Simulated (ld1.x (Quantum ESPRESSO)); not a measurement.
# Scattering properties, TM potential for terbium (Tb)

```json
{
 "Element": "Tb (Z = 65)",
 "Generator": "ld1.x (Quantum ESPRESSO) 7.5",
 "Type": "norm-conserving Troullier–Martins (Kleinman–Bylander form)",
 "Functional": "PBEsol",
 "Relativity": "scalar-relativistic",
 "Frozen core": "[Kr] 4d10",
 "Valence charge": "19",
 "Reference configuration": "4f9 5s2 5p6 5d1 6s1 6p0",
 "Partial waves": "5p (bound): rc 1.75 bohr; 5d (bound): rc 3.15 bohr; 4f (bound): rc 1.05 bohr; 5s (bound): rc 1.25 bohr",
 "Local potential": "the s channel",
 "Core correction": "Bessel-smoothed model core inside 0.90 bohr"
}
```

Occupied shells without a wave of their own: 6s. They enter only through the test configuration that unscreens the potential, and ld1.x also counts them in the model core charge.

The phase is arctan(r·u′/u) with u = r·R(r), unwrapped; energies in Ry, scanned from -5 to 5 Ry. A pole is an energy at which the radial function vanishes at the test radius. The pseudo phase is shifted by a multiple of π to meet the all-electron one at the reference energy, and phase errors are pseudo minus all-electron; the curves can meet again beyond the range given. Levels narrower than the energy grid can be missing from the lists of poles.

| channel | radius (bohr) | reference energy (Ry) | poles, all-electron | poles, pseudo | unbroken range about the reference energy with phases within 0.05 rad | phase error 1 Ry above the reference energy (rad) |
| --- | --- | --- | --- | --- | --- | --- |
| s | 3.38 | -3.43 | -3.41, 1.34 | -3.42, 1.31 | below 3.2 | -0.000 |
| p | 3.38 | -1.77 | -1.71, 2.37 | -1.71, 2.33 | below 4.3 | -0.000 |
| d | 3.38 | -0.07 | 0.44, 4.26 | 0.44, 4.36 | below 1.8 | +0.002 |
| f | 3.38 | -0.17 | -0.15, 2.70 | -0.15, 2.77 | below 3.9 | +0.007 |

ld1.x takes every shell without a wave as core, so the model core holds the 6s electrons as well and exchange and correlation see them twice. This cancels in the reference configuration, but the file is broken for other ones, and its errors say nothing about a proper core correction.

Phases in the s channel:

| E (Ry) | all-electron | pseudo |
| --- | --- | --- |
| -5.00 | 1.428 | 1.428 |
| -4.48 | 1.418 | 1.418 |
| -3.96 | 1.403 | 1.403 |
| -3.44 | 0.468 | 0.459 |
| -2.92 | -1.757 | -1.757 |
| -2.40 | -1.786 | -1.786 |
| -1.88 | -1.827 | -1.827 |
| -1.36 | -1.897 | -1.897 |
| -0.84 | -2.056 | -2.058 |
| -0.32 | -2.721 | -2.739 |
| 0.20 | -4.224 | -4.239 |
| 0.72 | -4.575 | -4.581 |
| 1.24 | -4.696 | -4.702 |
| 1.76 | -4.770 | -4.777 |
| 2.28 | -4.839 | -4.849 |
| 2.80 | -4.933 | -4.955 |
| 3.32 | -5.138 | -5.218 |
| 3.84 | -6.098 | -6.550 |
| 4.36 | -7.383 | -7.485 |
| 4.88 | -7.640 | -7.676 |

Time and hardware: the run behind this took 2.7 s of wall time on one thread (processor not recorded).
